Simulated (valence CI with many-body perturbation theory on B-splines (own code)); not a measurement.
**Cn³¹⁺: calculated level list**

Calculated by relativistic CI+MBPT: three valence electrons over a frozen Dirac-Fock core [Xe] 4f14 5d10, radial functions for each j: 7 s, 7 p, 7 d, 7 f, 4 g, 2 h, with the one-electron correlation potential Σ1 (screened to all orders), the two-electron term Σ2, the three-electron term Σ3, Breit, model QED; selected single and double excitations, second order for the rest, scaled by the run's own slope (own B-spline code, finite nucleus).

The last digits are not significant, and no measured levels were compared; by estimate large intervals hold to a few tenths of a per cent, small ones and those within an open d or f shell to about a per cent. Excitations out of the core, of the other parity, are not computed and may begin above about 161 eV (a cautious bound); beyond it only levels of the ground parity were kept, without lifetimes. The start configuration was taken from a lighter ion of the sequence.

Levels 136 to 166 of 166, with energies above the lowest level, (5f5/2^3) J=9/2. "Leading %" is the weight of the configuration and term that name the level; weights of strongly mixed levels are sums over their largest components and can fall short. In the jj column 3d3/2^4 stands for four electrons in 3d with j = 3/2.

```tsv
No.	Configuration	Term	J	E (cm⁻¹)	Leading %	g	Leading jj
136	5f2 6p	4H°	13/2	1389100	47	1.135	5f7/2^2 6p3/2 (96 %)
137	5f2 6p	2H°	11/2	1393600	48	1.134	5f7/2^2 6p3/2 (96 %)
138	5f2 6p	2G°	9/2	1394700	38	1.147	5f7/2^2 6p3/2 (92 %)
139	5f2 6p	2F°	5/2	1398400	40	1.074	5f7/2^2 6p3/2 (99 %)
140	5f2 6p	2H°	11/2	1400700	43	1.138	5f7/2^2 6p3/2 (95 %)
141	5f2 6p	2K°	15/2	1401900	51	1.129	5f7/2^2 6p3/2 (84 %)
142	5f2 6p	2F°	7/2	1403900	51	1.146	5f7/2^2 6p3/2 (98 %)
143	5f2 6p	2P°	1/2	1417100	70	0.893	5f7/2^2 6p3/2 (91 %)
144	5f2 6p	2G°	9/2	1421700	44	1.054	5f7/2^2 6p3/2 (92 %)
145	5f2 6p	2F°	7/2	1424100	48	1.232	5f7/2^2 6p3/2 (98 %)
146	5f2 6p	2P°	3/2	1429700	49	1.225	5f7/2^2 6p3/2 (93 %)
147	5f2 6p	2D°	5/2	1436300	54	1.234	5f7/2^2 6p3/2 (98 %)
148	5f2 6p	2P°	3/2	1473100	70	1.317	5f7/2^2 6p3/2 (90 %)
149	6s2 6p	2P°	3/2	1546400	92	1.332	6s^2 6p3/2 (92 %)
150	5f 6p2	2G°	7/2	1789400	53	0.939	5f5/2 6p1/2 6p3/2 (98 %)
151	5f 6p2	4G°	5/2	1790100	47	0.913	5f5/2 6p1/2 6p3/2 (100 %)
152	5f 6p2	4F°	3/2	1801100	60	0.640	5f5/2 6p1/2 6p3/2 (100 %)
153	5f 6p2	2F°	5/2	1807600	61	0.966	5f5/2 6p1/2 6p3/2 (98 %)
154	5f 6p2	2H°	9/2	1808100	57	1.004	5f5/2 6p1/2 6p3/2 (96 %)
155	5f 6p2	2F°	7/2	1814700	36	1.091	5f5/2 6p1/2 6p3/2 (96 %)
156	5f 6p2	2D°	3/2	1818900	56	0.853	5f5/2 6p1/2 6p3/2 (98 %)
157	5f 6p2	2P°	1/2	1826900	62	0.422	5f5/2 6p1/2 6p3/2 (98 %)
158	5f 6p2	4D°	7/2	1869100	49	1.188	5f7/2 6p1/2 6p3/2 (98 %)
159	5f 6p2	2D°	5/2	1872400	51	1.209	5f7/2 6p1/2 6p3/2 (99 %)
160	5f 6p2	4G°	9/2	1872500	43	1.224	5f7/2 6p1/2 6p3/2 (99 %)
161	5f 6p2	2F°	7/2	1878900	66	1.106	5f7/2 6p1/2 6p3/2 (97 %)
162	5f 6p2	2G°	9/2	1880000	70	1.129	5f7/2 6p1/2 6p3/2 (96 %)
163	5f 6p2	2H°	11/2	1886000	64	1.151	5f7/2 6p1/2 6p3/2 (97 %)
164	5f 5g 6s	4K°	11/2	1897300	89	0.784	5f5/2 5g7/2 6s (100 %)
165	5f 6p2	2P°	3/2	1897700	54	1.115	5f7/2 6p1/2 6p3/2 (98 %)
166	5f 6p2	2F°	5/2	1898400	50	0.982	5f7/2 6p1/2 6p3/2 (98 %)
```

Where two levels of one J and parity lie close, their mixing, g and order are uncertain.

Timing: the calculation behind this took 95 s of wall time on one thread of Intel Xeon at 2.3 GHz. The host was shared with other jobs.
